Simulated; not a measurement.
A set of 12 reactions (ligand exchange), with CCSD(T)/CBS values in kJ/mol:

```tsv
reaction	ΔE
`N[SiH](F)/N=C/F` + `N[SiH](N)Cl` → `N[Si@H](F)N[Si@@H](N)Cl` + `N=CF`	-11.6
`CC(C)(C)C[Si](F)(F)F` + `C[SeH]` → `C[Se][Si](F)(F)F` + `CC(C)(C)C`	-52.7
`[SiH3][SiH2]B[SeH]` + CH₃OH → `COB[SiH2][SiH3]` + H₂Se	-41.1
`[OH][GeH2][B](O)Cl` + `O=C/C=C\O` → `O[B-]1(Cl)OC=CC=[O+]1` + `[OH][GeH3]`	-124.7
`C[N]([SiH3])[InH2]` + `[NH2][Zn][OH]` → `[NH2][Zn][O][SiH3]` + `C[NH][InH2]`	-49.3
`O[Si](S)(Cl)Br` + NH₃ → `N[Si](O)(Cl)Br` + H₂S	-9.6
`C[Si](C)(F)Cl` + HBr → `C[Si](C)(F)Br` + HCl	3.3
`F[SiH]([GaH2])[SeH]` + H–F → `F[SiH](F)[SeH]` + `[GaH3]`	-125.2
`[CH3][SbH][SeH]` + `[AlH2][SH]` → `[CH3][SbH][S][AlH2]` + H₂Se	14.1
`[AlH2][CH2][SiH2][GeH3]` + `C=CS` → `C=C[S][GeH3]` + `[AlH2][CH2][SiH3]`	-18.1
`F[CH2][Al]1[CH2][CH2]1` + HI → `[I][Al]1[CH2][CH2]1` + `CF`	-187.1
`F[SiH]([SiH3])I` + HCl → `F[SiH]([SiH3])Cl` + HI	-9.7
```

Computed with an electronic-structure code on PBE0-D4/def2-TZVP structures; ΔE is electronic, products minus reactants. CCSD(T)/CBS adds triple-zeta CCSD(T) − MP2 to the extrapolated MP2 energy (def2 sets, frozen cores). This one scheme is used for every species. Double bonds are as drawn, so ΔE can hold a change between cis and trans. Functionals use def2-TZVPP. B3LYP here is the variant with VWN-RPA as its local correlation; programs differ in this. def2 core potentials past Kr. For Br, Ga, Ge, I, In, Sb, Se outer-core shells are correlated without core-valence functions, which leaves a few kJ/mol of doubt a bond. Scalar relativity is left out up to krypton. One conformer a species, not always the lowest. Close contacts that the SMILES don't draw, and that count in the energies: Al···F 2.09 Å in `F[CH2][Al]1[CH2][CH2]1`.

(1) Give the mean, mean absolute and largest difference (level minus CCSD(T)/CBS, kJ/mol) for: PBE-D4, B3LYP-D4, ωB97X-V, ωB97M-V, B2PLYP, r2SCAN, PBE0, B3LYP, HF/def2-TZVPP, MP2/def2-TZVPP, SCS-MP2/def2-TZVPP, CCSD(T)/def2-TZVPP, MP2/def2-QZVPP, SCS-MP2/def2-QZVPP. (Estimate.)

The largest T1 diagnostic in the set is 0.018, for `O=C/C=C\O` (customary mark 0.02).

CCSD(T)/CBS is a level of theory with its own doubt, and the functionals carry their triple-zeta basis error, so these figures describe this set and don't rank the functionals.

Results:

(1) The calculation gave: 
| level | mean | mean absolute | largest |
| --- | --- | --- | --- |
| PBE-D4 | 7.0 | 7.1 | 20.6 |
| B3LYP-D4 | -0.4 | 3.4 | -9.7 |
| ωB97X-V | -1.7 | 5.1 | -10.1 |
| ωB97M-V | -1.5 | 5.3 | 11.6 |
| B2PLYP | -2.6 | 5.5 | -11.5 |
| r2SCAN | 0.3 | 3.8 | 6.0 |
| PBE0 | 2.0 | 3.8 | 7.2 |
| B3LYP | -1.8 | 8.0 | -13.7 |
| HF/def2-TZVPP | -14.5 | 17.7 | -39.1 |
| MP2/def2-TZVPP | -2.2 | 3.0 | -8.9 |
| SCS-MP2/def2-TZVPP | -4.1 | 4.8 | -13.7 |
| CCSD(T)/def2-TZVPP | -1.5 | 3.3 | -5.5 |
| MP2/def2-QZVPP | -1.5 | 3.7 | -8.5 |
| SCS-MP2/def2-QZVPP | -3.6 | 4.1 | -12.9 |

Wall times of runs on species here (2 to 20 atoms): PBE-D4/def2-TZVPP single point (45 runs), 0.2 to 15 s each on 2 to 8 threads, plus one NVIDIA H100 GPU for 3 of the runs; B97M-V/def2-TZVPP single point (42 runs), 0.45 to 17 s each on 2 to 8 threads, plus one NVIDIA H100 GPU for 2 of the runs; MP2/def2-QZVPP single point (28 runs), 3.8 to 45 s each on 2 to 8 threads, plus one NVIDIA H100 GPU for 5 of the runs; PBE0-D4/def2-TZVP vibrational analysis (40 runs), 1.2 s to 4 min each on 2 to 8 threads, plus one NVIDIA H100 GPU for one of the runs. They ran on various AMD EPYC, Arm Neoverse and Intel Xeon processors (where recorded). Some hosts and some GPUs were shared, and the program was a development build.
